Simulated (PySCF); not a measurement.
# MP for M along the alkali metals

HF with triple-zeta basis sets in PySCF, for the lowest determinant that a PBE0 search found; no spin–orbit coupling. De refers to high-spin ground-configuration atoms. A positive dipole means M(−)P(+).

```
 M                   basis  reference  state (unpaired electrons)  Re (Å)  ωe (cm⁻¹)  De (eV)   μ (D)
Li            x2c-TZVPPall        UHF              triplet (π ↑↑)   2.342        499     0.71   -7.29
Na            x2c-TZVPPall        UHF              triplet (π ↑↑)   2.688        273     0.28   -8.10
Rb            x2c-TZVPPall        UHF              triplet (π ↑↑)   3.235        177     0.28  -11.42
Cs              def2-TZVPP        UHF              triplet (π ↑↑)   3.398        160     0.32  -12.10
Fr  cc-pVTZ-X2C/cc-pVTZ-DK        UHF              triplet (π ↑↑)   3.458        153     0.22  -11.67
```

The shortest bond is that of LiP (2.342 Å), the longest that of FrP (3.458 Å).

The rows differ in basis set, which adds steps of its own.

Down a group the atoms grow and get heavier, so bonds lengthen and wavenumbers fall; this series shows no clear exception.

These are scalar-relativistic numbers at best; spin–orbit coupling would shift them, the dissociation energy most. Hartree–Fock leaves out correlation, which carries a large part of most bond energies and some tenths to 1 eV of ionisation energies. States were picked by a PBE0 search and need not be the measured ground states.
